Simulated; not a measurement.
`B[SiH]1CC1=C` + `CF` → `C=C1C[SiH]1CF` + BH₃  (formal exchange of groups at the Si–B bond)

Program: an electronic-structure code. Geometries: PBE0-D4/def2-TZVP. ΔE: electronic, gas phase. CCSD(T)/CBS is the MP2 limit (def2-TZVPP, def2-QZVPP) plus CCSD(T) − MP2 in def2-TZVPP, frozen cores. This one scheme is used for every species. Functionals use def2-TZVPP. Each species was taken in one conformer, which may not be the lowest.

`B[SiH]1CC1=C`:

Cartesian coordinates in Å:
```
B 0.701 -0.747 2.085
Si -0.464 -0.904 0.516
C -1.184 0.717 -0.192
C 0.020 0.228 -0.876
C 0.834 0.549 -1.861
H 1.037 -1.668 2.766
H 1.123 0.342 2.341
H -1.190 -2.132 0.116
H -2.128 0.620 -0.725
H -1.109 1.619 0.410
H 0.671 1.443 -2.460
H 1.689 -0.067 -2.118
```

`CF`:

```xyz
5

C     0.042    0.027    0.035
F    -0.917   -0.579   -0.744
H    -0.253    1.061    0.225
H     0.998    0.005   -0.494
H     0.129   -0.514    0.980
```

`C=C1C[SiH]1CF`:

Z-matrix (Å, degrees):
```
C
C 1 1.511
Si 1 1.868 2 63.9
H 1 1.089 2 116.5 3 111.3
H 1 1.089 2 116.8 3 -112.1
C 2 1.320 1 136.6 3 179.2
C 3 1.887 1 117.5 2 -106.7
H 3 1.480 1 120.0 2 106.3
H 6 1.088 2 121.8 1 0.2
H 6 1.085 2 121.4 1 -179.7
F 7 1.391 3 111.1 1 150.6
H 7 1.095 3 109.7 1 30.6
H 7 1.095 3 111.4 1 -89.0
```

BH₃:

Z-matrix (Å, degrees):
```
B
H 1 1.193
H 1 1.193 2 120.0
H 1 1.193 2 120.0 3 180.0
```

Question: Is it downhill or uphill in electronic energy at CCSD(T)/CBS, and by how much? (Best estimate.)

Answer: The calculation gave: Uphill: ΔE = +24.3 kJ/mol.

Question: What do these levels give: PBE0-D4, ωB97X-V, ωB97M-V, PBE0, SCS-MP2/def2-TZVPP, MP2/CBS(def2)? (An estimate is asked.)

Answer: the program gave: PBE0-D4 33.3, ωB97X-V 18.5, ωB97M-V 17.4, PBE0 34.2, SCS-MP2/def2-TZVPP 17.8, MP2/CBS(def2) 21.0 kJ/mol.

Largest T1 diagnostic among the species: 0.016.

In def2-TZVPP, CCSD(T) changes the Hartree–Fock value by +16.5 kJ/mol (the triples alone add +3.5 kJ/mol) and MP2 changes it by +13.2 kJ/mol. From PBE to PBE0 (25 % exact exchange), in def2-TZVPP and without D4, ΔE moves by −8.2 kJ/mol.

Wall-clock times of runs on species here (4 to 13 atoms): PBE0-D4/def2-TZVPP single point (4 runs), 0.45 to 3.5 s each on 2 to 4 threads; wB97X-V/def2-TZVPP single point (4 runs), 1.3 to 9.5 s each on 2 to 4 threads; PBE0-D4/def2-TZVP vibrational analysis (2 runs), 3.5 to 7.5 s each on 2 threads; CCSD(T)/def2-QZVPP single point (2 runs), 4.6 to 16 s each on 2 threads; PBE0-D4/def2-TZVP relaxation (4 runs), 2 to 31 s each on 2 to 4 threads; CCSD(T)/def2-TZVPP single point (4 runs), 0.85 s to 14 min each on 2 to 4 threads. The processor was Arm Neoverse V2 (where recorded). Some hosts were shared, and the program was a development build.
